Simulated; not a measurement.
Consider the atomization: `OC1(F)C=C[Se]1` → 3 C• + F• + 3 H• + O• + Se•.

Gas-phase electronic energies from the program, PBE0-D4/def2-TZVP geometries. CCSD(T)/CBS adds triple-zeta CCSD(T) − MP2 to the extrapolated MP2 energy (def2 sets, frozen cores). This one scheme is used for every species, atoms too. For atomizations the MP2-based limit and the directly extrapolated one differ by several kJ/mol either way, and by 10 to 25 for some Ge, Se and Sn compounds, so smaller differences from it don't rank the levels. DFT in def2-TZVPP. HSE06 is defined as in plane-wave codes. Open shells (•) are unrestricted, without spin–orbit coupling. Spin–orbit coupling would lower the free atoms: a little for C, F, O; clearly for Se. Bonds to Se are less sure, by a few kJ/mol each and by 10 to 20 or more in all where they break to atoms, as the def2 sets lack core-valence functions. Scalar relativity is left out up to krypton. Each species was taken in one conformer, which may not be the lowest.

```csv
level,ΔE (eV)
BLYP-D4,38.01
r2SCAN-D4,38.07
r2SCAN0-D4,36.95
HSE06-D4,38.26
BLYP,37.47
HF/def2-TZVPP,24.98
SCS-MP2/def2-TZVPP,37.20
MP2/CBS(def2),39.17
```

(1) What does CCSD(T)/CBS give? (Estimate.)

Largest T1 diagnostic among the species: 0.012.

Answers

(1) Computed: +37.75 eV. The listed levels differ from it by 0.26, 0.32, -0.80, 0.51, -0.28, -12.77, -0.55, 1.42 eV.

The D4 term adds +0.38 eV with B3LYP and +0.20 eV with PBE0; it sums over pairs of atoms, weighted by their polarisabilities, and B3LYP, whose exchange is more repulsive, gets the larger term. At CCSD(T), def2-SVP lies −2.27 eV from the extrapolated value and def2-TZVPP −1.16 eV: correlation converges slowly with the basis, and small sets miss more of it in the bonded molecule than in its fragments.

B3LYP here is the variant with VWN-RPA as its local correlation; programs differ in this.

Wall times of runs on species here (9 atoms): BLYP-D4/def2-TZVPP single point, 0.8 s; PBE0-D4/def2-TZVPP single point, 1.3 s; r2SCAN0-D4/def2-TZVPP single point, 1.9 s; CCSD(T)/def2-SVP single point, 3.9 s; PBE0-D4/def2-TZVP vibrational analysis, 72 s; CCSD(T)/def2-TZVPP single point, 78 s. They ran on 4 threads of AMD EPYC 9R45. The hosts were shared, so the times are rough. The program was a development build.
